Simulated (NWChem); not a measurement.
C3H6N2Si; SMILES C/N=C(\[SiH3])C#N

```xyz
12

C      1.0833     2.1402     0.0000
N      1.2718     0.7063     0.0000
C      0.2766    -0.1002     0.0000
Si    -1.6380     0.1715     0.0000
C      0.6059    -1.5168     0.0000
N      0.7664    -2.6691     0.0000
H      1.5968     2.5489    -0.8786
H      1.5968     2.5489     0.8786
H      0.0406     2.4826     0.0000
H     -2.1732    -0.4921     1.2136
H     -2.0175     1.6038     0.0000
H     -2.1732    -0.4921    -1.2136
```
Atoms are numbered in this order, from 1.

Structure relaxed at the B3LYP/6-31G* (spherical d) level.

Symmetry labels are those of Cs in the frame above (b1 and b2, or b-type labels, depend on it).

List the 4 lowest vertical singlet excitations from PBE0/6-31G* (spherical d), TDA (NWChem).


| state | energy (eV) | oscillator strength | symmetry | leading excitation (squared amplitude) |
|---|---|---|---|---|
| S1 | 3.93 | 0.000 | a" | HOMO → LUMO (0.99) |
| S2 | 5.89 | 0.000 | a" | HOMO−2 → LUMO (0.96) |
| S3 | 6.41 | 0.192 | a' | HOMO−1 → LUMO (0.66) |
| S4 | 6.54 | 0.054 | a' | HOMO → LUMO+1 (0.90) |
